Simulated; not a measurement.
Values are calculated unless marked as measured or tabulated.
Question: Level of theory: non-relativistic Kohn-Sham, LDA (Slater exchange, Perdew-Wang correlation), spin-polarised, spherical densities, point nucleus; open shells are filled with parallel spins first (spin-orbit coupling, left out, can overturn this in heavy ions) (a radial shooting solver on a logarithmic mesh with Libxc functionals). Response by self-consistent Sternheimer equations with the Hartree and adiabatic LDA kernel. For heavy and open-shell atoms this level of theory can miss by tens of per cent. Rank Ho2+, Cr, Rn+, Au2+, Hs, In+, Ti, In3+ (NIST ground configurations) by static dipole polarisability, largest first.

Answer: Ti 97.84, Hs 96.43, Cr 68.31, In+ 26.33, Rn+ 23.55, Au2+ 7.929, Ho2+ 7.312, In3+ 3.369 bohr^3.

Run times: 8 timed runs behind this needed 0.77 to 5.1 s of wall time each (median 1.9 s), on one thread (processor not recorded).
